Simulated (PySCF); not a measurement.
**Question.** Give a GFN2-xTB geometry of CF3C(O)NHCH3 (`CNC(=O)C(F)(F)F`).

**Answer.** 
```
atom  x, y, z in Å
C1    -1.916    0.025    0.015
N2    -0.507    0.285    0.203
C3     0.439   -0.481   -0.352
O4     0.274   -1.447   -1.051
C5     1.861    0.032    0.022
F6     2.039    0.022    1.358
F7     2.028    1.313   -0.363
F8     2.833   -0.684   -0.521
H9    -2.397    0.876   -0.469
H10   -2.009   -0.855   -0.618
H11   -2.397   -0.164    0.975
H12   -0.249    1.076    0.774
```

Any rigid rotation of these coordinates is as good. Atoms count from 1 in this order. The C–F distances run from 1.324 Å (C5–F8, drawn single) to 1.348 Å (C5–F7, drawn single), a spread of 0.024 Å. N2 (amide nitrogen) is planar (angles 122.2°, 120.1° and 117.7°, sum 360.0°, 0.00 Å off the plane of its three neighbours). Of the pairs four or more bonds apart, O4···H10 is among the closest relative to their van der Waals radii: 2.40 Å, 88 % of the sum of Bondi's values. The 2 C–N bonds span 1.339 Å (N2–C3, drawn single) to 1.445 Å (C1–N2, drawn single), a spread of 0.106 Å.

Bonds between heavy atoms (Å): C1–N2 1.445, N2–C3 1.339, C3=O4 1.203, C3–C5 1.558, C5–F6 1.347, C5–F7 1.348, C5–F8 1.324.

Structure optimised with GFN2-xTB, isolated species.

Point group: Cs (every atom within 0.08 Å of its image). No frequency check. One conformer, not necessarily the lowest (C1–N2–C3–O4 0°).

These are computed values.

Time and hardware: the B3LYP/pcJ-1 indirect spin-spin coupling run behind this (12 atoms in its input) took 40 s of wall time on one thread (processor not recorded).
